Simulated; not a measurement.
InMe2(OiPr) (C5H13InO). Charge 0, multiplicity 1. Geometry PBE-D4/def2-SVP; atoms count from 1.

```xyz
20

In   -0.339    1.506    0.646
C     1.001    3.116    1.193
H     2.026    2.704    1.250
H     0.714    3.552    2.169
H     0.966    3.913    0.424
C    -2.464    1.089    0.443
H    -3.075    1.962    0.741
H    -2.721    0.222    1.082
H    -2.682    0.828   -0.611
O     0.821   -0.131    0.219
C     0.294   -1.340   -0.290
C     1.187   -2.492    0.181
C     0.202   -1.284   -1.820
H    -0.742   -1.532    0.101
H     2.220   -2.344   -0.195
H     0.816   -3.474   -0.178
H     1.230   -2.515    1.288
H    -0.479   -0.468   -2.142
H     1.204   -1.078   -2.251
H    -0.178   -2.234   -2.250
```

In the def2 sets In takes a core potential; there is no spin–orbit coupling.

(1) Estimate the Mulliken populations from the PBE0/def2-TZVP orbitals of the program.

(2) And the Mayer bond orders between heavy atoms (over 0.3)?

Results:

(1) 
| atom | charge (e) |
| --- | --- |
| In1 | 0.79 |
| C2 | -0.64 |
| H3 | 0.17 |
| H4 | 0.14 |
| H5 | 0.14 |
| C6 | -0.65 |
| H7 | 0.15 |
| H8 | 0.15 |
| H9 | 0.15 |
| O10 | -0.53 |
| C11 | 0.12 |
| C12 | -0.33 |
| C13 | -0.36 |
| H14 | 0.04 |
| H15 | 0.11 |
| H16 | 0.10 |
| H17 | 0.11 |
| H18 | 0.10 |
| H19 | 0.11 |
| H20 | 0.11 |
Mulliken values depend strongly on the basis.

(2) In1–C2 0.92 (2.17 Å); In1–C6 0.93 (2.18 Å); In1–O10 0.84 (2.05 Å); O10–C11 1.05 (1.41 Å); C11–C12 0.98 (1.53 Å); C11–C13 0.98 (1.53 Å).
